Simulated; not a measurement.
Results of a calculation; reference values are marked as such.
The fermium ion Fm3+, configuration [Rn] 5f7 7s2 7p2 (not the ground configuration). Code: a radial shooting solver on a logarithmic mesh with Libxc functionals. Model: Dirac Kohn-Sham, PBE, spin-unpolarised, spherical densities, point nucleus; open shells fill j = l - 1/2 first.

Normalised radial functions P(r) = r R(r) (large component), r in bohr:

r	6p3/2	7p1/2	7p3/2
0.0005901	0.0007	0.0059	0.0003
0.0008062	0.0013	0.0075	0.0006
0.001101	0.0023	0.0096	0.0010
0.001517	0.0041	0.0126	0.0018
0.002072	0.0071	0.0166	0.0032
0.002831	0.0121	0.0220	0.0055
0.003867	0.0206	0.0294	0.0092
0.005326	0.0345	0.0396	0.0155
0.007276	0.0557	0.0525	0.0250
0.00994	0.0862	0.0678	0.0388
0.01369	0.1271	0.0838	0.0572
0.0187	0.1701	0.0937	0.0765
0.02555	0.1987	0.0878	0.0893
0.03518	0.1803	0.0522	0.0810
0.04806	0.0811	-0.0166	0.0363
0.06566	-0.0952	-0.0968	-0.0430
0.08971	-0.2537	-0.1273	-0.1141
0.1235	-0.2146	-0.0410	-0.0959
0.1688	0.0878	0.1191	0.0406
0.2306	0.3684	0.1688	0.1654
0.3175	0.1792	-0.0271	0.0760
0.4338	-0.3658	-0.2432	-0.1691
0.5926	-0.5098	-0.1256	-0.2153
0.8161	0.1309	0.2586	0.0978
1.115	0.8525	0.3683	0.3710
1.523	0.9527	-0.0216	0.1951
2.081	0.5513	-0.5471	-0.3201
2.866	0.1705	-0.7084	-0.6711
3.915	0.0264	-0.4383	-0.5393
5.348	0.0016	-0.1394	-0.2205
7.365	0.0000	-0.0184	-0.0388
10.06	0.0000	-0.0009	-0.0026

6p3/2: eigenvalue -69.668 eV, 4 radial nodes at r = 0.0561, 0.157, 0.354, 0.777 bohr, <r> = 1.48 bohr, 90 % of the charge inside 2.10 bohr. 7p1/2: eigenvalue -26.115 eV, 5 radial nodes at r = 0.0450, 0.134, 0.308, 0.661, 1.50 bohr, <r> = 2.88 bohr, 90 % of the charge inside 4.05 bohr. 7p3/2 (empty): eigenvalue -22.319 eV, 5 radial nodes at r = 0.0561, 0.156, 0.351, 0.753, 1.73 bohr, <r> = 3.25 bohr, 90 % of the charge inside 4.56 bohr.

Time and hardware: the run behind this needed 0.22 s of wall time on one thread (processor not recorded).
